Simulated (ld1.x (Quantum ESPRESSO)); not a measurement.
**Pseudopotential generation for bromine: ultrasoft, PBE, scalar-relativistic.**

- Element: Br (Z = 35)
- Generator: ld1.x (Quantum ESPRESSO) 7.5
- Type: ultrasoft
- Functional: PBE
- Relativity: scalar-relativistic
- Frozen core: [Ar]
- Valence charge: 17
- Reference configuration: 3d10 4s2 4p5
- Partial waves: 4s (bound): rcut 1.20, rcutus 1.45 bohr; 4s channel at -1 Ry: rcut 1.20, rcutus 1.45 bohr; 4p (bound): rcut 1.40, rcutus 1.80 bohr; 4p channel at 3.8 Ry: rcut 1.40, rcutus 1.80 bohr; 3d (bound): rcut 0.95, rcutus 1.25 bohr; 3d channel at -4.5 Ry: rcut 0.95, rcutus 1.25 bohr
- Local potential: all-electron potential smoothed inside 1.45 bohr (lloc = -2)
- Core correction: a·sin(br)/r model core, default radius (core density twice the valence density)
- Augmentation charge: built from norm-conserving waves at rcut, not smoothed further

All-electron outer shells of the reference configuration (PBE, scalar-relativistic, ld1.x):

| shell | level (eV) | outermost node (bohr) | outermost maximum (bohr) |
| --- | --- | --- | --- |
| 3s | -238.08 | 0.23 | 0.48 |
| 3p | -173.49 | 0.21 | 0.48 |
| 3d | -66.72 | – | 0.43 |
| 4s | -20.13 | 0.67 | 1.41 |
| 4p | -7.86 | 0.70 | 1.66 |

Question: Is a potential produced?

Answer: No. ld1.x (Quantum ESPRESSO) 7.5 stopped with "compute_chi: chi too large beyond r_c": the function χ = (ε − T − V_loc)φ does not vanish beyond the cutoff radius.

The run behind this lasted 0.14 s of wall time on one thread (processor not recorded).
